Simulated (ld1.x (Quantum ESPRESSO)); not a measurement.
**Scattering properties, ultrasoft potential for Pa (Z = 91)**

ld1.x (Quantum ESPRESSO) 7.5 input, shortened:

```
&input
   title='Pa', zed=91., rel=2, dft='WC', iswitch=3,
   config='[Rn] 5f1.5 6d1.5 7s2 7p0', rel_dist='average'
 /
 &inputp
   pseudotype=3, tm=.true., lloc=-1, rcloc=1.45,
   nlcc=.true., new_core_ps=.true., rcore=1.85
 /
8
6S  1  0   2.00   0.00  1.90  2.20  0.0
7S  2  0   2.00   0.00  1.90  2.20  0.0
6P  2  1   6.00   0.00  2.40  2.80  0.0
7P  3  1   0.00   0.00  2.40  2.80  0.0
6D  3  2   1.50   0.00  2.80  3.20  0.0
6D  3  2   0.00   0.25  2.80  3.20  0.0
5F  4  3   1.50   0.00  1.45  1.85  0.0
5F  4  3   0.00   0.10  1.45  1.85  0.0
 &test
   configts(1)='5f1.5 6s2 6p6 6d1.5 7s2 7p0'
 /
```

Open shells are filled in proportion to 2j + 1 (rel_dist='average').

The phase is arctan(r·u′/u) with u = r·R(r), unwrapped; energies in Ry, scanned from -5 to 5 Ry. A pole is an energy at which the radial function vanishes at the test radius. The pseudo phase is shifted by a multiple of π to meet the all-electron one at the reference energy, and phase errors are pseudo minus all-electron; the curves can meet again beyond the range given. Levels narrower than the energy grid can be missing from the lists of poles. n/a: not evaluated, since a narrow level or a reset projector energy made the automatic matching unsafe.

```json
{"channel": "s", "radius (bohr)": "3.52", "reference energy (Ry)": "-0.32", "poles, all-electron": "-3.42, 1.23", "poles, pseudo": "-3.50, 1.71", "unbroken range about the reference energy with phases within 0.05 rad": "n/a", "phase error 1 Ry above the reference energy (rad)": "n/a"}
{"channel": "p1/2", "radius (bohr)": "3.52", "reference energy (Ry)": "-0.12", "poles, all-electron": "-2.13, 2.06", "poles, pseudo": "-2.21, -0.63, 4.59", "unbroken range about the reference energy with phases within 0.05 rad": "not even at the reference energy", "phase error 1 Ry above the reference energy (rad)": "+1.250"}
{"channel": "p3/2", "radius (bohr)": "3.52", "reference energy (Ry)": "-0.08", "poles, all-electron": "-1.45, 2.70", "poles, pseudo": "-1.53, 4.80", "unbroken range about the reference energy with phases within 0.05 rad": "not even at the reference energy", "phase error 1 Ry above the reference energy (rad)": "+1.230"}
{"channel": "d3/2", "radius (bohr)": "3.52", "reference energy (Ry)": "-0.23", "poles, all-electron": "0.30, 4.48", "poles, pseudo": "0.24, 3.65", "unbroken range about the reference energy with phases within 0.05 rad": "not even at the reference energy", "phase error 1 Ry above the reference energy (rad)": "-0.018"}
{"channel": "d5/2", "radius (bohr)": "3.52", "reference energy (Ry)": "-0.19", "poles, all-electron": "0.41, 4.65", "poles, pseudo": "0.34, 2.78", "unbroken range about the reference energy with phases within 0.05 rad": "not even at the reference energy", "phase error 1 Ry above the reference energy (rad)": "-0.018"}
{"channel": "f5/2", "radius (bohr)": "3.52", "reference energy (Ry)": "-0.29", "poles, all-electron": "-0.23, 2.75", "poles, pseudo": "-0.33, 2.67", "unbroken range about the reference energy with phases within 0.05 rad": "not even at the reference energy", "phase error 1 Ry above the reference energy (rad)": "-0.063"}
{"channel": "f7/2", "radius (bohr)": "3.52", "reference energy (Ry)": "-0.24", "poles, all-electron": "-0.17, 2.79", "poles, pseudo": "-0.26, 2.71", "unbroken range about the reference energy with phases within 0.05 rad": "not even at the reference energy", "phase error 1 Ry above the reference energy (rad)": "-0.069"}
```

A Bessel basis up to 400 Ry misses an occupied level by 1.20 Ry, so cutoffs and ghosts were not judged. Its overlap operator is not positive definite in a basis up to 400 Ry (lowest eigenvalue p1/2 -0.46, p3/2 -0.43), so the file is unfit for use: the generalised eigenproblem breaks down once the basis is large enough, and its test numbers describe a broken file. The potential misses its own reference levels by up to 1.2 eV, so it is not fit for use.

Phases in the p3/2 channel:

```csv
E (Ry),all-electron,pseudo
-5.00,1.435,1.434
-4.74,1.430,1.430
-4.48,1.425,1.425
-4.22,1.420,1.420
-3.96,1.413,1.414
-3.70,1.406,1.407
-3.44,1.398,1.398
-3.18,1.388,1.388
-2.92,1.375,1.376
-2.66,1.359,1.359
-2.40,1.336,1.334
-2.14,1.295,1.287
-1.88,1.186,1.126
-1.62,-0.754,-1.364
-1.36,-1.649,-1.692
-1.10,-1.744,-1.783
-0.84,-1.800,-1.834
-0.58,-1.854,-1.862
-0.32,-1.924,-1.900
-0.06,-2.030,-1.957
0.20,-2.226,-2.044
0.46,-2.670,-2.185
0.72,-3.519,-2.442
0.98,-4.117,-2.925
1.24,-4.373,-3.572
1.50,-4.500,-4.023
1.76,-4.576,-4.260
2.02,-4.627,-4.393
2.28,-4.665,-4.475
2.54,-4.696,-4.532
2.80,-4.722,-4.572
3.06,-4.746,-4.603
3.32,-4.769,-4.628
3.58,-4.793,-4.648
3.84,-4.820,-4.665
4.10,-4.852,-4.680
4.36,-4.893,-4.693
4.62,-4.952,-4.705
4.88,-5.050,-4.716
```

Run time: the calculation behind this needed 3.2 s of wall time on one thread (processor not recorded).
